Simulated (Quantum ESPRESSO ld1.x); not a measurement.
The numbers below are computed, except where a source is named.
All-electron atom: Po LXIII in [Ar] 3d4 (the NIST ground configuration). Level of theory: Dirac Kohn-Sham, BLYP, spin-unpolarised, spherical densities, point nucleus; open shells are shared between the two j in proportion to 2j + 1 (ld1.x of Quantum ESPRESSO 7.5).

Radial electron density D(r) = 4 pi r^2 rho(r):

| r (bohr) | D(r) (e/bohr) |
|---|---|
| 0.0009203 | 12.80 |
| 0.001142 | 17.34 |
| 0.001418 | 23.27 |
| 0.001759 | 30.90 |
| 0.002184 | 40.45 |
| 0.00271 | 52.05 |
| 0.003363 | 65.57 |
| 0.004174 | 80.47 |
| 0.005181 | 95.66 |
| 0.00643 | 109.4 |
| 0.00798 | 119.5 |
| 0.009904 | 124.0 |
| 0.01229 | 122.1 |
| 0.01526 | 115.6 |
| 0.01893 | 109.4 |
| 0.0235 | 110.0 |
| 0.02916 | 121.3 |
| 0.0362 | 138.8 |
| 0.04492 | 149.2 |
| 0.05575 | 139.1 |
| 0.0692 | 111.1 |
| 0.08588 | 86.69 |
| 0.1066 | 84.32 |
| 0.1323 | 92.83 |
| 0.1642 | 83.25 |
| 0.2038 | 50.64 |
| 0.2529 | 18.96 |
| 0.3139 | 3.986 |
| 0.3895 | 0.4203 |
| 0.4834 | 0.01958 |

D(r) has 3 maxima, at r = 0.0103, 0.0456, 0.137 bohr, and minima at 0.0208, 0.0976 bohr, inside which lie 2.06, 11.05 electrons.

Time and hardware: the calculation behind this needed 0.94 s on one thread (processor not recorded).
